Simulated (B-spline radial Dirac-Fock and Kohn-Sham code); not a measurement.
# Kohn-Sham estimates against Dirac-Fock for the levels of Sg⁹²⁺

System: Sg⁹²⁺, [Ne] 3s2 3p2 (predicted ground configuration).

The density-functional columns are spherical, spin-unpolarised Dirac-Kohn-Sham results without Breit or QED terms: −ε is minus the orbital energy of the initial state and ΔSCF the difference of two total energies. The reference in the last column comes from multi-electron Dirac-Fock with separately optimised hole states, Breit and Lamb-shift corrections added in first order. All numbers are from an atomic code on a B-spline grid, in eV; a selection of levels is shown. For the 1s level of heavy atoms much of the gap between ΔSCF and the reference is the Breit and QED part, -1209.5 eV here; for other levels the error of the functional can be larger.

```
level    LDA −ε  LDA ΔSCF  Dirac-Fock
   1s  174936.7  176010.1    174774.0
   2s   42134.9   42398.6     42345.3
2p1/2   41349.6   41687.2     41428.7
2p3/2   33208.7   33458.0     33376.7
   3s   16865.2   16969.6     16918.6
   3p   15074.7   15176.3     15139.0
```

Values without a named source are computed, but for edge energies of neutral atoms, which are taken from tables.
